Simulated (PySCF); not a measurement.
Compound: C₃H₆Se.
SMILES: `[SeH]C1CC1`

Torsions of this conformer, `[SeH:1][CH:2]1[CH2:3][CH2:4]1`: H–Se1–C2–C3 142°.

The closed-shell ground state was solved at several levels (PySCF, density fitting, gas phase). One conformer (not necessarily the lowest) at the PBE0-D3(BJ)/def2-SVP geometry, without solvent, vibrations or thermal averaging. The calculation is non-relativistic and has no spin–orbit coupling, an omission that weighs most on selenium.

```json
{"level": "B3LYP/pcJ-1 (pcSseg-1 on Se)", "basis functions": "182", "total energy (Eh)": "-2519.2400", "HOMO (eV)": "-6.21", "LUMO (eV)": "0.12", "gap (eV)": "6.33", "dipole (D)": "1.35"}
{"level": "CAM-B3LYP/def2-SVPD", "basis functions": "149", "total energy (Eh)": "-2519.1236", "HOMO (eV)": "-7.84", "LUMO (eV)": "0.92", "gap (eV)": "8.76", "dipole (D)": "1.47"}
```

(1) What might PBE0/pcSseg-1 (122 basis functions) give for the same quantities?

(2) Over all these levels, which gives the widest orbital gap and which the narrowest?

(3) How far do the dipole and the HOMO energy spread over the levels?

Answers

(1) Total energy -2518.7456 Eh, HOMO -6.49 eV, LUMO 0.34 eV, gap 6.83 eV, dipole 1.43 D.

(2) CAM-B3LYP/def2-SVPD (range-separated hybrid) has the widest, 8.76 eV, and B3LYP/pcJ-1 (pcSseg-1 on Se) (global hybrid, 20 % exact exchange) the narrowest, 6.33 eV. Functional and basis both differ between the two, so the spread mixes both effects.

(3) The dipole runs from 1.35 to 1.47 D (mean 1.42 D) and the HOMO from -7.84 to -6.21 eV.

Time and hardware: 3 timed runs behind this (inputs of 10 atoms) needed 8.1 to 32 s of wall time each, on one thread (processor not recorded). For example: PBE0/pcSseg-1 NMR shielding, 8.1 s; TDDFT CAM-B3LYP/def2-SVPD, 32 s. This isn't a like-for-like benchmark.
